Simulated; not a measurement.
Species: the platinum ion Pt25+. Configuration: [Kr] 4d10 4f7 (the NIST ground configuration).

Method: scalar-relativistic Kohn-Sham, r2SCAN, spin-polarised, spherical densities, finite nucleus; open shells are filled with parallel spins first (spin-orbit coupling, left out, can overturn this in heavy ions); meta-GGA in the generalised Kohn-Sham scheme; Fermi nuclear charge, rms radius 5.427 fm; computed with a radial shooting solver on a logarithmic mesh with Libxc functionals.

Energy parts (eV):
| part | energy |
|---|---|
| total | -493481.33 |
| kinetic | 550961.36 |
| electron-nucleus | -1184397.51 |
| Hartree | 148812.42 |
| exchange-correlation | -8857.60 |

Orbitals (lengths in bohr, moments of r in powers of bohr; r(90%) holds 90 % of the orbital's charge):
| orbital | occ. | eigenvalue (eV) | <r^4> | r(90%) | <r^2> | <1/r> |
|---|---|---|---|---|---|---|
| 1s down | 1 | -79269.51 | 4.525e-07 | 0.0313 | 0.0004063 | 93.91 |
| 1s up | 1 | -79269.48 | 4.525e-07 | 0.0313 | 0.0004063 | 93.91 |
| 2s up | 1 | -14589.91 | 0.00006665 | 0.112 | 0.006202 | 22.03 |
| 2s down | 1 | -14589.80 | 0.00006662 | 0.112 | 0.006202 | 22.03 |
| 2p up | 3 | -12746.30 | 0.00005375 | 0.106 | 0.005204 | 19.66 |
| 2p down | 3 | -12746.17 | 0.00005373 | 0.106 | 0.005203 | 19.66 |
| 3s up | 1 | -4029.798 | 0.002394 | 0.274 | 0.03988 | 8.184 |
| 3s down | 1 | -4020.162 | 0.002379 | 0.273 | 0.03976 | 8.200 |
| 3p up | 3 | -3490.168 | 0.002615 | 0.281 | 0.04088 | 7.482 |
| 3p down | 3 | -3480.409 | 0.002596 | 0.280 | 0.04073 | 7.498 |
| 3d up | 5 | -2903.861 | 0.002012 | 0.264 | 0.03390 | 7.036 |
| 3d down | 5 | -2896.431 | 0.001990 | 0.263 | 0.03373 | 7.050 |
| 4s up | 1 | -1436.288 | 0.04720 | 0.574 | 0.1826 | 3.614 |
| 4s down | 1 | -1421.637 | 0.04772 | 0.576 | 0.1835 | 3.598 |
| 4p up | 3 | -1251.361 | 0.05912 | 0.609 | 0.2027 | 3.310 |
| 4p down | 3 | -1237.374 | 0.05987 | 0.610 | 0.2039 | 3.294 |
| 4d up | 5 | -1028.229 | 0.07100 | 0.640 | 0.2173 | 3.031 |
| 4d down | 5 | -1014.111 | 0.07226 | 0.643 | 0.2191 | 3.014 |
| 4f up | 7 | -785.3362 | 0.07532 | 0.654 | 0.2120 | 2.743 |
| 4f down | 0 | -769.4400 | 0.07807 | 0.660 | 0.2153 | 2.729 |

The highest occupied level is 4f up at -785.34 eV. Summed over all electrons, <r^2> = 5.959 bohr^2, which gives a Langevin (diamagnetic) susceptibility term of -4.72 x 10^-6 cm^3/mol.

Run time: the run behind this took 0.23 s on one thread (processor not recorded).
